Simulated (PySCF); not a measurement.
AsF₂GaH₄O, neutral, multiplicity 1. Atoms are numbered in the order given.

```xyz
9

Ga     0.0249     0.5287     0.7790
F      1.7547     0.2529     0.9370
F     -1.0146    -0.4634     1.7967
O     -0.5428     2.1508     0.3080
H     -1.4178     2.3447     0.6602
As    -0.0490    -0.9112    -1.3914
H      0.4560    -2.3245    -1.2648
H      0.8098    -0.4644    -2.5456
H     -1.3226    -1.1902    -2.1492
```
Charge 0, spin multiplicity 1.

Geometry optimised at PBE0-D3(BJ)/def2-SVP. The values are those of a single conformer.

Vertical ionisation energy (IE) and electron affinity (EA) in eV. Rows of orbital energies are one-electron estimates. Where ΔSCF, EOM or ADC give a negative EA the extra electron is unbound and the value depends on the basis.

| level | IE | EA |
|---|---|---|
| −ε(HOMO), −ε(LUMO), PBE0/def2-TZVP (PySCF) | 8.66 | 0.68 |
| −ε(HOMO), −ε(LUMO), PBE/def2-TZVP (PySCF) | 7.03 | 1.62 |
